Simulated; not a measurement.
`OP/N=C/CCl` + `[SiH3][SeH]` → `OP[SiH2][SeH]` + `N=CCCl`  (formal exchange of groups at a P–N bond)

Program: an electronic-structure code. Geometries: PBE0-D4/def2-TZVP. ΔE: electronic, gas phase. CCSD(T)/CBS is the MP2 limit (def2-TZVPP, def2-QZVPP) plus CCSD(T) − MP2 in def2-TZVPP, frozen cores. For Se outer-core shells are correlated without core-valence functions, which leaves a few kJ/mol of doubt a bond. Scalar relativity is left out up to krypton. Each species was taken in one conformer, which may not be the lowest.

| species | MP2/CBS(def2) energy (Eh) |
| --- | --- |
| `OP/N=C/CCl` | -1009.59983 |
| `[SiH3][SeH]` | -2692.15498 |
| `OP[SiH2][SeH]` | -3108.85840 |
| `N=CCCl` | -592.89650 |

**Question.** Work out ΔE.

**Answer.** ΔE = (-3108.85840) + (-592.89650) − (-1009.59983) − (-2692.15498) = -0.00009 Eh = -0.1 kcal/mol. CCSD(T)/CBS gives -0.8 kcal/mol.

Largest T1 diagnostic among the species: 0.013.

From BLYP to BHLYP (50 % exact exchange), in def2-TZVPP and without D4, ΔE moves by +0.9 kcal/mol. The D4 term adds −1.1 kcal/mol with B3LYP and −0.6 kcal/mol with PBE0; it sums over pairs of atoms, weighted by their polarisabilities, and B3LYP, whose exchange is more repulsive, gets the larger term.

B3LYP here is the variant with VWN-RPA as its local correlation; programs differ in this.

Wall times of runs on species here (6 to 11 atoms): PBE0-D4/def2-TZVPP single point (4 runs), 1.4 to 3.2 s each; PBE0-D4/def2-TZVP vibrational analysis (4 runs), 33 s to 2.8 min each. They ran on 2 to 4 threads of Arm Neoverse V1 or Arm Neoverse V2 (where recorded). Some hosts were shared, so the times are rough. The program was a development build.
